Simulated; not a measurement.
Reactions of CH6Ge, SMILES `[CH3][GeH3]`.

Gas-phase electronic energies from the program, PBE0-D4/def2-TZVP geometries. CCSD(T)/CBS adds triple-zeta CCSD(T) − MP2 to the extrapolated MP2 energy (def2 sets, frozen cores). This one scheme is used for every species. Double bonds are as drawn, so ΔE can hold a change between cis and trans. DFT in def2-TZVPP. B3LYP here is the variant with VWN-RPA as its local correlation; programs differ in this. For Ge, Se outer-core shells are correlated without core-valence functions, which leaves a few kJ/mol of doubt a bond. Scalar relativity is left out up to krypton. One conformer a species, not always the lowest.

| reaction | CCSD(T)/CBS(def2) (kJ/mol) |
| --- | --- |
| `[CH3][GeH3]` + `CC=N` → `C/C=[N]\[GeH3]` + CH₄ | -10 |
| `[CH3][GeH3]` + `N#CC=O` → `[CH3][GeH2][C]#N` + `C=O` | -59 |
| `[CH3][GeH3]` + `C[SiH](F)Cl` → `[CH3][GeH2][Cl]` + `C[SiH2]F` | 32 |
| `[CH3][GeH3]` + `C#CC(C)OC` → `C#[C][GeH2][CH3]` + `CCOC` | ? |
| `[CH3][GeH3]` + `F/C=C1\CS1` → `[GeH3]/[CH]=C1\CS1` + `CF` | -7 |
| `[CH3][GeH3]` + `[CH3][Al]([Cl])[Cl]` → `[Cl][Al]([Cl])[GeH3]` + `CC` | 8 |
| `[CH3][GeH3]` + `C[O][GeH]([CH3])[SeH]` → `[CH3][GeH2][SeH]` + `C[O][GeH2][CH3]` | ? |
| `[CH3][GeH3]` + `OBF` → `FB[O][GeH3]` + CH₄ | ? |
| `[CH3][GeH3]` + `C=C[NH][GeH2][F]` → `C=C[NH][GeH3]` + `[CH3][GeH2][F]` | 13 |
| `[CH3][GeH3]` + `C#CO[CH2][AlH][CH3]` → `C#C[O][GeH2][CH3]` + `[CH3][AlH][CH3]` | -118 |

(1) Fill in the missing values. (Best estimate.)

Largest T1 diagnostic: 0.016, for `N#CC=O`.

## Answers

(1) The program gave: `[CH3][GeH3]` + `C#CC(C)OC` → `C#[C][GeH2][CH3]` + `CCOC`: -40.2 kJ/mol; `[CH3][GeH3]` + `C[O][GeH]([CH3])[SeH]` → `[CH3][GeH2][SeH]` + `C[O][GeH2][CH3]`: +8.8 kJ/mol; `[CH3][GeH3]` + `OBF` → `FB[O][GeH3]` + CH₄: -42.0 kJ/mol.

Wall-clock times of runs on species here (4 to 14 atoms): PBE0-D4/def2-TZVPP single point (30 runs), 0.25 to 15 s each on 2 to 4 threads, plus one NVIDIA H100 GPU for one of the runs; PBE0-D4/def2-TZVP vibrational analysis (24 runs), 1.7 s to 5.2 min each on 2 to 4 threads. They ran on various AMD EPYC, Arm Neoverse and Intel Xeon processors (where recorded). Some hosts and some GPUs were shared, and the program was a development build.
